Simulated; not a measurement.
`C#C[SiH2]N` and `C#C[SiH2]C[SiH3]` differ in one atom or group.

PBE0-D4/def2-TZVP geometries, multiplicity 1. Each molecule was computed in one conformer, which needn't be the lowest.

| property | `C#C[SiH2]N` |
| --- | --- |
| HOMO energy (B3LYP/def2-TZVPP) / eV | -7.42 |
| HOMO–LUMO gap (PBE/def2-TZVPP) / eV | 5.11 |
| HOMO–LUMO gap (B3LYP/def2-TZVPP) / eV | 6.96 |
| HOMO energy (PBE/def2-TZVPP) / eV | -6.26 |
| LUMO energy (PBE0/def2-TZVPP) / eV | -0.24 |
| LUMO energy (PBE/def2-TZVPP) / eV | -1.15 |

Question: What does the change do to each property? (Estimate.)

Answer: The calculation gave: 
| property | `C#C[SiH2]C[SiH3]` | shift |
| --- | --- | --- |
| HOMO energy (B3LYP/def2-TZVPP) / eV | -7.93 | -0.51 |
| HOMO–LUMO gap (PBE/def2-TZVPP) / eV | 5.83 | 0.72 |
| HOMO–LUMO gap (B3LYP/def2-TZVPP) / eV | 7.49 | 0.53 |
| HOMO energy (PBE/def2-TZVPP) / eV | -6.98 | -0.72 |
| LUMO energy (PBE0/def2-TZVPP) / eV | -0.24 | 0.00 |
| LUMO energy (PBE/def2-TZVPP) / eV | -1.15 | 0.00 |

B3LYP here is the variant with VWN-RPA as its local correlation; programs differ in this.

Positive LUMOs are unbound, so they and the gaps depend on the basis.

Wall times of runs on species here (9 to 13 atoms): PBE0-D4/def2-TZVPP single point (2 runs), 3.7 s each on 2 to 4 threads; PBE0-D4/def2-TZVP relaxation (2 runs), 21 to 31 s each on 2 to 4 threads; PBE0-D4/def2-TZVP vibrational analysis, 2.8 min on 2 threads. They ran on Arm Neoverse V1 or Intel Xeon Platinum 8259CL. The hosts were shared with other jobs. The program was a development build.
